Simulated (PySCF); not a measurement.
# Computed structure and properties of La(CN)3

System: La(CN)3 (singlet); start: displaced along the imaginary mode (C3v). Method: PySCF 2.14.0, RKS r2SCAN, La lcecp-1-SVP with ECP46, C def2-SVP, N def2-SVP; non-relativistic Hamiltonian with scalar-relativistic core potentials where named; density fitting; no spin-orbit coupling.

Input of the relaxation:

```python
mol = gto.M(atom='''
La     0.00000     0.00000     0.11658
C      2.48902     0.00000    -0.25000
N      3.66141     0.00000    -0.17124
C     -1.24451     2.15556    -0.25000
N     -1.83071     3.17087    -0.17124
C     -1.24451    -2.15556    -0.25000
N     -1.83070    -3.17087    -0.17124''',
    basis={'La': 'lcecp-1-SVP', 'C': 'def2-SVP', 'N': 'def2-SVP'},
    ecp={'La': 'lcecp-1-SVP'},
    charge=0, spin=0)
mf = dft.RKS(mol, xc='R2SCAN')
mf.grids.atom_grid = (50, 194)  # f atoms: unpruned, at least (60, 302)
mf = mf.density_fit()  # fitting sets: La AutoAux, C def2-universal-JKFIT, N def2-universal-JKFIT
mf.conv_tol = 1e-08; mf.max_cycle = 55
mf.kernel(dm0)  # dm0: converged density of the start geometry
# quasi-Newton relaxation in Cartesian coordinates to a largest gradient under 0.00045 Eh/bohr, steps kept in the point group
```

Run from Python with OMP_NUM_THREADS=2; the lines above give its settings. Where DIIS fails, smearing, a level shift and second-order steps follow.
It took 86 s on 2 threads of Arm Neoverse V1, with other jobs on the host, from the converged density of the start.

Course of the relaxation:

```csv
step,energy above end (eV),largest force component within the symmetry (eV/Å)
0,0.0282,0.299
1,0.0153,0.379
2,0.0070,0.255
3,0.0050,0.074
4,0.0029,0.063
5,0.0022,0.059
6,0.0018,0.017
7,0.0015,0.053
8,0.0010,0.087
9,0.0003,0.071
10,0.0001,0.057
11,0.0000,0.024
12,0.0000,0.008
```

Relaxed geometry (C3v):

```xyz
7

La    0.0000    0.0000    0.3614
C     2.4194    0.0000   -0.1823
N     3.5835    0.0000   -0.3206
C    -1.2097    2.0953   -0.1823
N    -1.7917    3.1034   -0.3206
C    -1.2097   -2.0953   -0.1823
N    -1.7917   -3.1034   -0.3206
```

```json
{"contact": "La1–C2 (CN)", "Å": "2.480"}
{"contact": "La1–C4 (CN)", "Å": "2.480"}
{"contact": "La1–C6 (CN)", "Å": "2.480"}
```

On the finer grid (75, 302):

* HOMO: -8.36 eV
* LUMO: -3.96 eV
* Dipole about the centre of mass: 4.86 D
* Set of Mulliken populations of La1 outside the core potential: s 2.18, p 6.15, d 1.18, f 0.04
* D3(BJ) dispersion energy (not in the energies): -0.049 eV

```csv
atom,Mulliken (e),Löwdin (e),spin (e)
La1,1.45,0.96,0.00
C2,-0.39,-0.29,0.00
N3,-0.10,-0.03,0.00
C4,-0.39,-0.29,0.00
N5,-0.10,-0.03,0.00
C6,-0.39,-0.29,0.00
N7,-0.10,-0.03,0.00
```

The large-core potential holds the 4f shell empty.

No frequency check is given for this geometry.

Taking off one CN (charge -1, singlet; the rest: singlet) in vacuum, both parts rigid, costs 8.32 eV; the small basis without counterpoise inflates it. Most of it is the attraction of opposite charges; other ways to part are cheaper, and one spin state was tried for the rest.

Rigid scan of CN along the line from its metal:

```tsv
distance to C2 (Å)	energy (eV)
2.18	0.604
2.28	0.238
2.38	0.053
2.48	0.000
2.58	0.042
2.68	0.152
2.88	0.495
3.18	1.139
3.58	1.986
4.08	2.854
```

One start shape was tried, so this needn't be the lowest isomer.
